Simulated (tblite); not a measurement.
CN, charge -1, singlet, geometry from GFN2-xTB (a state made from the parent by changing its charge); GFN1-xTB (tblite 0.6.0).

tblite was given this input:
```
$ tblite run mol.xyz --method gfn1 --charge -1 --spin 0 --guess eeq --json tblite.json --no-restart

# file mol.xyz
2

C     -0.00000000    -0.00000000    -0.64624071
N      0.00000000     0.00000000     0.55392061
```

The log (banner, timings and long lists left out):

```
xTB calculator
 | screened Coulomb repulsion
 | Coulomb electrostatics
 |  * isotropic Klopman-Ohno-Mataga-Nishimoto electrostatics
 |  * onsite third-order electrostatics
 | DFT-D3(BJ) dispersion correction

halogen bonding energy    0.0000000000000E+00 Eh
repulsion energy          6.6574247073481E-02 Eh
dispersion energy        -1.9621912906019E-04 Eh
number of electrons       1.0000000000000E+01 e
integral cutoff           1.7350510997663E+01 bohr

------------------------------------------------------------
  cycle        total energy    energy error   density error
------------------------------------------------------------
      1     -5.374885830317  -5.4412639E+00   6.0577265E-01
      2     -5.381157423021  -6.2715927E-03   3.3761595E-01
      3     -5.381313307254  -1.5588423E-04   1.4320133E-01
      4     -5.381662817858  -3.4951060E-04   3.1198537E-03
      5     -5.381664365752  -1.5478939E-06   7.2769401E-05
      6     -5.381664366844  -1.0919621E-09   2.8725212E-05
      7     -5.381664366903  -5.9642957E-11   1.0319930E-07
------------------------------------------------------------

electronic energy        -5.4480423948478E+00 Eh
total energy             -5.3816643669034E+00 Eh

Post processing:
 | Mayer-Wiberg bond orders

[Info] JSON dump of results written to 'tblite.json'
```
